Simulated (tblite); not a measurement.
Species: C7H10OSi.
Cartesian coordinates in Å at the GFN2-xTB level; atoms count from 1:
```
atom  x, y, z in Å
C1     3.6340   -0.0335    0.7561
C2     3.1206   -0.0674   -0.3305
Si3    2.2819   -0.1239   -1.9853
O4     0.9994   -1.1298   -1.9933
C5    -0.1006   -1.2417   -1.2263
C6    -0.3599   -0.5473   -0.1302
C7    -1.5970   -0.7212    0.6980
C8    -2.3634    0.5661    0.7716
C9    -2.6012    1.2293    1.8870
H10    4.0897   -0.0034    1.7045
H11    1.8758    1.2496   -2.3029
H12    3.1041   -0.7883   -2.9867
H13   -0.7768   -2.0038   -1.5997
H14    0.3446    0.1994    0.2086
H15   -1.3185   -1.0342    1.7081
H16   -2.2250   -1.4976    0.2528
H17   -2.7085    0.9481   -0.1802
H18   -2.2603    0.8677    2.8435
H19   -3.1487    2.1563    1.8973
```

Method: GFN2-xTB as coded in tblite; computed harmonic values from a numerical Hessian at the method's own geometry, unscaled. The method is semi-empirical: single wavenumbers can be off by several per cent or more. Modes of hydrogen on silicon can be 10 to 20 % off. One conformer, not necessarily the lowest.

Harmonic wavenumbers (cm⁻¹): 25.1, 47.1, 56.4, 85.8, 92.4, 150.0, 213.5, 233.9, 269.2, 317.7, 375.8, 410.6, 502.9, 543.7, 627.3, 641.7, 660.7, 682.9, 684.0, 731.8, 742.2, 760.8, 791.8, 893.8, 899.6, 961.2, 987.2, 1021.9, 1062.1, 1130.6, 1183.5, 1205.5, 1242.5, 1278.4, 1296.3, 1309.3, 1414.2, 1459.4, 1711.5, 1723.5, 2207.8, 2214.4, 2315.9, 2954.1, 2961.0, 3020.2, 3058.7, 3078.2, 3098.2, 3124.8, 3351.5.

A = 2157, B = 633.1, C = 538.1 MHz; mass 138.050 u (most abundant isotopes); point group C1, symmetry number 1.

What is the zero-point energy?

Half the sum of the wavenumbers: 30906 cm⁻¹ = 88.37 kcal/mol.

Entropy at 350 K, 1 bar (ideal gas, RRHO, classical rotation)?

Translation 41.50, rotation 30.94, vibration 45.57: S = 118.0 cal/(mol K).

And Cp and H(350 K) − H(0)?

Cp = 48.82 cal/(mol K), of which vibrations give 40.87 (their classical limit is 51 R = 101.3); H(350 K) − H(0) = 10.45 kcal/mol without the zero-point energy, 7.67 from vibrations.

Which modes carry the vibrational entropy at 350 K?

25.1 cm⁻¹: 6.50; 47.1 cm⁻¹: 5.25; 56.4 cm⁻¹: 4.90; 85.8 cm⁻¹: 4.07; 92.4 cm⁻¹: 3.92; 150.0 cm⁻¹: 2.98 cal/(mol K); the other 45 give 17.94 together.

How do the functions run with temperature in this model?

```
 T (K)  S (cal/(mol K))  Cp (cal/(mol K))  H − H(0) (kcal/mol)  G − H(0) (kcal/mol)  ln q(vib)
    50             63.8              16.4                 0.60                -2.59       1.36
   100             77.0              22.1                 1.57                -6.13       3.39
298.15            110.6              43.6                 8.05               -24.92      10.25
373.15            121.2              51.0                11.61               -33.62      12.63
   500            137.6              61.3                18.76               -50.05      16.50
   750            165.4              75.3                35.98               -88.05      23.57
  1000            188.4              84.5                56.03              -132.35      29.95
```

q(vib) and H(0) count from the zero-point level.

Blend soft modes into free rotors: weight 1/[1 + (100 cm⁻¹/ν̃)⁴] for the oscillator and the rest for a rotor with moment μB/(μ + B), μ = h/(8π²ν), B = 10⁻⁴⁴ kg m². What vibrational entropy results?

39.73 cal/(mol K) in place of 45.57, which changes −T·S at 350 K by +2.04 kcal/mol.

Hindered rotation and anharmonicity are outside this model. Other conformers, if any are populated, would add a mixing term that is left out. The structure is chiral; the term R ln 2 for an equal mix with its mirror image is left out.

The run took 2.2 s on Intel Xeon at 2.70 GHz, one thread, no GPU (shared host). This covers the Hessian and the dipole derivatives.
